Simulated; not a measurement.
Molecule: Hg₂ (charge 0, singlet). 
Geometry from a B3LYP-D3(BJ)/def2-TZVP optimisation:
SMILES: [Hg].[Hg]
```xyz
2

Hg     0.0000     0.0000    -1.8733
Hg     0.0000     0.0000     1.8733
```

Quantity: atomisation energy (electronic, to ground-state atoms), in eV. Valence correlation only, unless marked. Open shells are spin-unrestricted. No spin-orbit coupling. The frozen core is the preceding noble-gas configuration, with the filled d and f shells of earlier blocks. Past Kr the def2 sets carry scalar-relativistic core potentials. The coupled-cluster limit lacks core correlation, which all-electron functionals hold. CBS marks a two-point X^-3 extrapolation of the correlation energy; Hartree-Fock from the larger set. The bracket is a focal-point correction in the basis named.

```tsv
level	program	atomisation energy (eV)	minus last row
PBE0/def2-TZVPD	unnamed code	0.03	-0.03
CAM-B3LYP/def2-TZVPD	unnamed code	0.00	-0.06
MP2/def2-TZVPP	unnamed code	0.08	0.02
MP2/CBS(def2-TZVPP,def2-QZVPP)	unnamed code	0.12	0.06
RI-MP2/def2-TZVPP	unnamed code	0.08	0.02
SCS-MP2/def2-SVP	unnamed code	0.03	-0.03
CCSD/def2-TZVPPD	unnamed code	0.01	-0.05
CCSD(T)/def2-TZVPP	unnamed code	0.02	-0.04
RI-MP2/CBS(def2-TZVPPD,def2-QZVPPD)+[CCSD(T)-MP2]/def2-SVPD	unnamed code	0.08	0.02
CCSD(T)/CBS(def2-TZVPPD,def2-QZVPPD)	unnamed code	0.06	0.00
```
